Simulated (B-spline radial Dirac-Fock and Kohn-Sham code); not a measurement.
**Kohn-Sham estimates against Dirac-Fock for the levels of Es⁸¹⁺**

System: the Es⁸¹⁺ ion, configuration [Ne] 3s2 3p6.

The density-functional columns are spherical, spin-unpolarised Dirac-Kohn-Sham results without Breit or QED terms: −ε is minus the orbital energy of the initial state and ΔSCF the difference of two total energies. The reference in the last column comes from Dirac-Fock ΔSCF + Breit + QED. All numbers are from a B-spline atomic structure program, in eV; a selection of levels is shown. For the 1s level of heavy atoms much of the gap between ΔSCF and the reference is the Breit and QED part, -958.8 eV here; for other levels the error of the functional can be larger.

```
level    LDA −ε  LDA ΔSCF  Dirac-Fock
    K  145988.1  146929.6    145962.1
   L1   33910.2   34139.7     34120.9
   L2   33142.9   33432.2     33264.4
   L3   27518.7   27744.5     27692.6
   M1   13306.1   13399.5     13411.5
   M2   13013.1   13114.2     13064.0
   M3   11503.2   11591.3     11571.4
```

For the outermost level NIST gives 11570 ± 160 eV (theoretical); the differences from it are LDA −ε -66.79, LDA ΔSCF +21.27, Dirac-Fock +1.39 eV.

Values without a named source are computed, but for edge energies of neutral atoms, which are taken from tables.
